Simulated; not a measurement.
Cartesian coordinates in Å:
```
C 0.221 -0.665 -2.375
C 0.303 -0.256 -0.945
C 0.820 0.898 -0.525
C 0.868 1.190 0.941
C -0.465 0.859 1.626
C -1.105 -0.442 1.111
C -0.222 -1.190 0.108
H 0.766 -1.600 -2.548
H -0.817 -0.851 -2.672
H 0.636 0.098 -3.036
H 1.218 1.619 -1.233
H 1.136 2.232 1.130
H 1.663 0.586 1.402
H -0.307 0.807 2.707
H -1.154 1.691 1.457
H -2.051 -0.210 0.614
H -1.351 -1.106 1.944
H 0.624 -1.648 0.638
H -0.782 -2.013 -0.344
```

Charge 0, multiplicity 1.

(1) List the ωB97M-V/def2-TZVPP orbital energies in eV. (An estimate is asked.)

Answers

(1) The program gave: Occupied: -281.27, -281.21, -281.17, -281.17, -281.13, -281.11, -280.88, -26.20, -24.04, -23.30, -21.76, -19.93, -18.85, -16.44, -16.01, -15.66, -14.45, -14.05, -13.47, -13.34, -13.14, -12.78, -12.32, -11.32, -11.16, -10.62, -8.77. Lowest empty: 2.53, 2.72, 3.29, 3.50, 3.69, 4.18, 4.24, 4.62.

Wall-clock time of a run on this molecule (19 atoms): wB97M-V/def2-TZVPP single point, 13 s. It ran on one NVIDIA H100 GPU, with 2 threads of AMD EPYC 7R13. The host and GPU were shared, so the time is rough. The program was a development build.
